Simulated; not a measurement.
A run on `N=[CH][AlH][F]` with other settings.

```yaml
crystal:
  periodic: [false, false, false]
  atoms:
    - {symbol: N, position_ang: [-0.892136, 1.435077, 0.289552]}
    - {symbol: C, position_ang: [0.100964, 0.701805, 0.608795]}
    - {symbol: Al, position_ang: [0.497753, -0.993348, -0.317112]}
    - {symbol: F, position_ang: [-0.597531, -1.308503, -1.512750]}
    - {symbol: H, position_ang: [-1.424687, 1.027203, -0.483470]}
    - {symbol: H, position_ang: [0.711118, 1.090558, 1.435428]}
    - {symbol: H, position_ang: [1.665718, -2.020891, -0.066244]}
basis:
  gaussian: {orbitals: def2-mTZVPP}
hamiltonian: {xc: {name: B3LYP}, dispersion: d3bj}
output: {forces: true}
```

```sh
$ dft run in.yaml --threads 2 --pin off --events-out ev --progress --plain --max-ram 4352MiB
```

Shortened log:

```
Functional definition: B3LYP
912 factors; their error is unknown
mean field evaluation 1: about -11885.5601 eV, gradient 6.5e1 eV
mean field evaluation 2: about -11865.7435 eV, gradient 1.2e2 eV
mean field evaluation 4: about -11893.1858 eV, gradient 1.2e1 eV
mean field evaluation 8: about -11893.5059 eV, gradient 1.9e-1 eV
mean field -11893.50596336 eV, -437.0782824456 hartree, gradient 4.9e-5 eV, S^2 0.000000; 0 other end points of the search recorded, 0 dependent functions left out
reference -11893.50619827 eV, -437.0782910785 hartree; 19, 19 occupied and 85, 85 virtual orbitals, 912 factors
Total energy: -11893.70774585 eV, -437.0856978151 hartree
Atom 0 at    -0.892136     1.435077     0.289552 Å, force    -0.197279     0.136998    -0.069903 eV/Å
Atom 1 at     0.100964     0.701805     0.608795 Å, force     0.223344    -0.054534     0.154451 eV/Å
Atom 2 at     0.497753    -0.993348    -0.317112 Å, force     0.350174    -0.060931     0.261260 eV/Å
Atom 3 at    -0.597531    -1.308503    -1.512750 Å, force    -0.263084    -0.076140    -0.287731 eV/Å
Atom 4 at    -1.424687     1.027203    -0.483470 Å, force    -0.048590     0.018270    -0.028746 eV/Å
Atom 5 at     0.711118     1.090558     1.435428 Å, force    -0.004371    -0.015786    -0.015676 eV/Å
Atom 6 at     1.665718    -2.020891    -0.066244 Å, force    -0.060195     0.052121    -0.013655 eV/Å
Dipole moment:     0.336070    -0.234621     0.117987 e Å
```

Run time 4.1 s (2 threads of an Intel Xeon on a shared host); peak host memory 0.18 GiB.
